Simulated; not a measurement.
Basis sets compared for `CN(C)c1cc(F)c(-c2cc(F)c(-c3cc(F)c(-c4cc(F)c(C#N)s4)s3)s2)s1`. The state is a singlet with charge 0. Geometry PBE-D4/def2-SVP. The program on 2 threads of AMD EPYC 7R13 on a shared host and a share (18 GiB) of an NVIDIA H100 80GB HBM3; times are rough, and most runs start from earlier orbitals.

```xyz
39

C    -5.2959    3.4527    4.2183
N    -4.1891    3.9200    3.4050
C    -3.6747    5.2631    3.5889
C    -3.4319    2.9875    2.7508
C    -3.6518    1.6116    2.6412
C    -2.6587    1.0011    1.8414
F    -2.6606   -0.3155    1.5849
C    -1.6645    1.8358    1.3352
C    -0.5351    1.5233    0.5136
C     0.4290    2.3948   -0.0018
C     1.4003    1.7187   -0.7670
F     2.4197    2.3624   -1.3563
C     1.2296    0.3350   -0.8731
C     2.0457   -0.6119   -1.5740
C     3.1913   -0.3784   -2.3419
C     3.7190   -1.5724   -2.8717
F     4.8181   -1.5869   -3.6402
C     3.0269   -2.7439   -2.5438
C     3.3268   -4.0952   -2.9244
C     4.3637   -4.5519   -3.7457
C     4.3412   -5.9547   -3.8887
F     5.2297   -6.6208   -4.6239
C     3.3112   -6.6041   -3.2004
C     3.0375   -7.9843   -3.1562
N     2.8071   -9.1387   -3.1162
S     2.3374   -5.4213   -2.3462
S     1.6578   -2.3242   -1.5310
S    -0.2050   -0.1342    0.0253
S    -1.9760    3.4816    1.8885
H    -5.9585    2.7893    3.6248
H    -5.8941    4.3205    4.5523
H    -4.9586    2.8867    5.1182
H    -2.8570    5.3172    4.3468
H    -3.2769    5.6534    2.6272
H    -4.4954    5.9329    3.9072
H    -4.4742    1.0578    3.1053
H     0.4372    3.4800    0.1612
H     3.6254    0.6124   -2.5125
H     5.1035   -3.8995   -4.2212
```

B3LYP takes the VWN-RPA correlation. Single mean-field runs in def2-SVP, def2-TZVP are fitted with def2-universal-jkfit.

Binding counts from free atoms (C triplet, N quartet, F doublet, S triplet, H doublet) in the same basis, without a counterpoise term.

```tsv
level	functions	energy (Eh)	HOMO (eV)	LUMO (eV)	binding per atom (eV)	wall time
PBE-D4/def2-SVP	472	-2828.2248	-4.57	-2.96	5.35	8 s
B3LYP-D4/6-31G	297	-2831.2189	-5.14	-2.54	4.72	8.5 s
PBE0-D4/def2-SVP	472	-2828.3668	-5.44	-2.56	5.17	7.5 s
```

**Question.** Estimate the rows for PBE-D4/def2-TZVP (with forces), B3LYP-D4/def2-TZVP, PBE0-D4/def2-TZVP.

**Answer.** 
| level | functions | energy (Eh) | HOMO (eV) | LUMO (eV) | binding per atom (eV) | wall time |
| --- | --- | --- | --- | --- | --- | --- |
| PBE-D4/def2-TZVP (with forces) | 983 | -2830.1590 | -4.66 | -3.09 | 5.26 | 12 s |
| B3LYP-D4/def2-TZVP | 983 | -2832.2994 | -5.27 | -2.71 | 4.97 | 10 s |
| PBE0-D4/def2-TZVP | 983 | -2830.2927 | -5.43 | -2.60 | 5.09 | 12 s |
